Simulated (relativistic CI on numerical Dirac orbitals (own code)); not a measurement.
## Slater and spin-orbit integrals, Hs30+

Computed by Dirac-Coulomb-Breit CI, separate exchange-only KLI orbitals for each configuration, model QED, unscaled Slater integrals (own radial code, finite nucleus).

Slater integrals F^k, G^k are unscaled and averaged over j, outside the closed core [Kr] 4d10 4f14; ζ comes from projecting the Hamiltonian with its Breit term on Σ l·s of the shell.

- 5s2 5p6 5d9 5f: ζ(5d) = 92879, F^2(5d,5f) = 169580, F^4(5d,5f) = 116010, G^1(5d,5f) = 209680, G^3(5d,5f) = 135010, G^5(5d,5f) = 98834, ζ(5f) = 15963 cm⁻¹; <r>(5d) = 0.58, <r^2>(5d) = 0.3785, <r>(5f) = 0.6243, <r^2>(5f) = 0.442 (bohr units).
- 5s2 5p6 5d9 6s: ζ(5d) = 93393, G^2(5d,6s) = 47512 cm⁻¹; <r>(5d) = 0.5789, <r^2>(5d) = 0.3771, <r>(6s) = 0.8267, <r^2>(6s) = 0.7586 (bohr units).
- 5s2 5p6 5d9 5g: ζ(5d) = 92977, F^2(5d,5g) = 164750, F^4(5d,5g) = 109880, G^2(5d,5g) = 142250, G^4(5d,5g) = 102310, G^6(5d,5g) = 78192, ζ(5g) = 1224.4 cm⁻¹; <r>(5d) = 0.5798, <r^2>(5d) = 0.3782, <r>(5g) = 0.6749, <r^2>(5g) = 0.5126 (bohr units).

Averages of the first 10 configurations, taken without configuration mixing, which lowers the lowest level and can move excited configurations by several eV; other configurations of the list can lie among them:

```json
{"Configuration": "5s2 5p6 5d10", "Parity": "even", "States": "1", "Average energy above the lowest level (eV)": "0.0"}
{"Configuration": "5s2 5p6 5d9 5f", "Parity": "odd", "States": "140", "Average energy above the lowest level (eV)": "201.6"}
{"Configuration": "5s2 5p6 5d9 6s", "Parity": "even", "States": "20", "Average energy above the lowest level (eV)": "215.8"}
{"Configuration": "5s2 5p6 5d9 5g", "Parity": "even", "States": "180", "Average energy above the lowest level (eV)": "396.1"}
{"Configuration": "5s2 5p5 5d10 5f", "Parity": "even", "States": "84", "Average energy above the lowest level (eV)": "442.9"}
{"Configuration": "5s2 5p6 5d9 6p", "Parity": "odd", "States": "60", "Average energy above the lowest level (eV)": "309.5"}
{"Configuration": "5s2 5p5 5d10 5g", "Parity": "odd", "States": "108", "Average energy above the lowest level (eV)": "637.9"}
{"Configuration": "5s 5p6 5d10 5f", "Parity": "odd", "States": "28", "Average energy above the lowest level (eV)": "669.8"}
{"Configuration": "5s2 5p6 5d9 6d", "Parity": "even", "States": "100", "Average energy above the lowest level (eV)": "410.3"}
{"Configuration": "5s2 5p5 5d10 6s", "Parity": "odd", "States": "12", "Average energy above the lowest level (eV)": "458.4"}
```

Timing: the calculation behind this took 0.67 s on one thread of Intel Xeon 6975P-C (Granite Rapids). The host was shared with other jobs, which can slow a run.
